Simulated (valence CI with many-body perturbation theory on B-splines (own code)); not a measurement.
**Cm31+: one-electron terms**

Computed by configuration interaction combined with many-body perturbation theory (CI+MBPT): five valence electrons over a frozen Dirac-Fock core [Kr] 4d10 4f14, a basis of 11 s, 11 p, 10 d, 8 f, 5 g, 2 h functions for each j, with the one-electron correlation potential Σ1 (screened to all orders), the two-electron term Σ2, the three-electron term Σ3, Breit, model QED; selected single and double excitations, second order for the rest, scaled by the run's own slope (own B-spline code, finite nucleus).

The last digits are not significant, and no measured levels were compared; by estimate large intervals hold to a few tenths of a per cent, small ones and those within an open d or f shell to about a per cent. Among the levels kept, up to 250 cm⁻¹ of a level comes from second order outside the variational space, and about a tenth of that is noise between levels of different J, which matters for small intervals. The list stops below the first excitations out of the core.

These are the spectroscopic orbitals of the CI (the correlating ones are not listed), shaped by the core and the other valence electrons. h is the expectation value of the core's Dirac-Fock operator, without the valence repulsion; Σ1 is computed up to l = 3 at one energy for each symmetry, that of its lowest orbital but kept below the first core excitation, so for empty shells it is not the orbital's own correlation shift; Breit and QED include the response of the core.

| Orbital | h (hartree) | Σ1 (cm⁻¹) | Breit (cm⁻¹) | QED (cm⁻¹) | ⟨r⟩ (bohr) |
| --- | --- | --- | --- | --- | --- |
| 5s1/2 | -48.893 | -25367 | 10123 | 8137 | 0.5768 |
| 6s1/2 | -29.712 | -8475 | 4512 | 3647 | 0.9558 |
| 7s1/2 | -20.041 | -4017 | 2360 | 1943 | 1.430 |
| 8s1/2 | -14.447 | -2279 | 1416 | 1168 | 1.996 |
| 9s1/2 | -10.912 | -1431 | 918 | 759 | 2.654 |
| 10s1/2 | -8.534 | -961 | 629 | 521 | 3.406 |
| 5p1/2 | -46.056 | -25198 | 15381 | 1056 | 0.5883 |
| 6p1/2 | -28.284 | -8468 | 6862 | 472 | 0.9829 |
| 7p1/2 | -19.23 | -4110 | 3648 | 258 | 1.469 |
| 8p1/2 | -13.943 | -2361 | 2216 | 157 | 2.046 |
| 9p1/2 | -10.577 | -1495 | 1449 | 103 | 2.717 |
| 10p1/2 | -8.3003 | -1011 | 1000 | 71.0 | 3.482 |
| 5p3/2 | -42.421 | -19282 | 7324 | 1363 | 0.6426 |
| 6p3/2 | -26.548 | -7021 | 3407 | 636 | 1.050 |
| 7p3/2 | -18.255 | -3530 | 2158 | 354 | 1.550 |
| 8p3/2 | -13.339 | -2068 | 1330 | 218 | 2.142 |
| 9p3/2 | -10.177 | -1326 | 878 | 144 | 2.827 |
| 10p3/2 | -8.0214 | -905 | 610 | 100 | 3.606 |
| 5d3/2 | -38.006 | -16619 | 5490 | -312 | 0.6687 |
| 6d3/2 | -24.281 | -6472 | 2640 | -147 | 1.103 |
| 7d3/2 | -16.941 | -3411 | 1514 | -83.6 | 1.625 |
| 8d3/2 | -12.508 | -2052 | 952 | -52.2 | 2.240 |
| 9d3/2 | -9.6186 | -1340 | 638 | -34.8 | 2.949 |
| 5d5/2 | -37.328 | -15398 | 3532 | -12.2 | 0.6831 |
| 6d5/2 | -23.942 | -6104 | 1698 | -3.9 | 1.120 |
| 7d5/2 | -16.745 | -3235 | 998 | -1.6 | 1.645 |
| 8d5/2 | -12.384 | -1953 | 627 | -0.7 | 2.264 |
| 9d5/2 | -9.5351 | -1278 | 420 | -0.4 | 2.976 |
| 5f5/2 | -31.942 | -12531 | 1523 | -274 | 0.7232 |
| 6f5/2 | -21.208 | -5509 | 827 | -143 | 1.192 |
| 7f5/2 | -15.152 | -3049 | 497 | -85.3 | 1.749 |
| 8f5/2 | -11.372 | -1889 | 323 | -54.9 | 2.400 |
| 5f7/2 | -31.765 | -12106 | 629 | -162 | 0.7287 |
| 6f7/2 | -21.116 | -5323 | 327 | -85.1 | 1.198 |
| 7f7/2 | -15.096 | -2944 | 196 | -50.6 | 1.756 |
| 8f7/2 | -11.336 | -1823 | 125 | -32.5 | 2.408 |
| 5g7/2 | -26.869 |  | 267 | -45.4 | 0.7582 |
| 6g7/2 | -18.68 |  | 158 | -36.3 | 1.255 |
| 7g7/2 | -13.679 |  | 92.9 | -25.5 | 1.844 |
| 5g9/2 | -26.852 |  | -68.5 | -21.2 | 0.7594 |
| 6g9/2 | -18.665 |  | -66.3 | -20.4 | 1.256 |
| 7g9/2 | -13.668 |  | -49.3 | -14.9 | 1.846 |
| 6h9/2 | -17.88 |  |  |  | 1.198 |
| 6h11/2 | -17.874 |  |  |  | 1.199 |

Among the shells of the start configuration 5s2 5p3, Σ1 is largest in size for 5s1/2, where it is 0.24 % of h.

Lowest root of each symmetry, sizes in configuration state functions:

```
  J  Parity  Roots  Reference  Variational  Second order  Change by selected CI (cm⁻¹)  Change by second order (cm⁻¹)
1/2    even      3         85        31998        876757                         -9992                            -48
3/2    even      4        138        32000       1475984                         -9425                            -88
5/2    even      4        147        31988       2162982                         -9221                           -192
7/2    even      1        115        31991       1677166                         -9263                           -121
1/2     odd      2         90        31140        610622                         -9285                            -24
3/2     odd      4        154        31978       1174214                         -8505                            -52
5/2     odd      2        171        32000       1747683                         -8180                            -99
```

The run behind this took 2.1 min of wall time on one thread of Arm Neoverse V2. The host was shared, so the time is rough.
